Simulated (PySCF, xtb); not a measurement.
C₄H₆ClF, SMILES C1[C@@](F)(C)[C@@H]1Cl.

Harmonic wavenumbers (cm⁻¹) from GFN2-xTB (xtb) at its own minimum, in rising order: 145, 152, 182, 318, 375, 410, 501, 679, 733, 878, 918, 953, 973, 1053, 1056, 1096, 1107, 1185, 1235, 1370, 1398, 1441, 1464, 1480, 3030, 3038, 3048, 3065, 3093, 3116.

What does B3LYP-D3(BJ)/def2-SVP run with PySCF 2.14.0 give at its own minimum? (The exact figures need the calculation; the answer reports its results.)

174, 181, 224, 327, 391, 438, 544, 678, 727, 842, 916, 952, 994, 1039, 1076, 1102, 1123, 1239, 1305, 1364, 1412, 1449, 1453, 1486, 3037, 3121, 3126, 3135, 3174, 3230. Paired by order, the mean absolute difference is 31 cm⁻¹ and the zero-point energies are 56.5 and 57.6 kcal/mol.
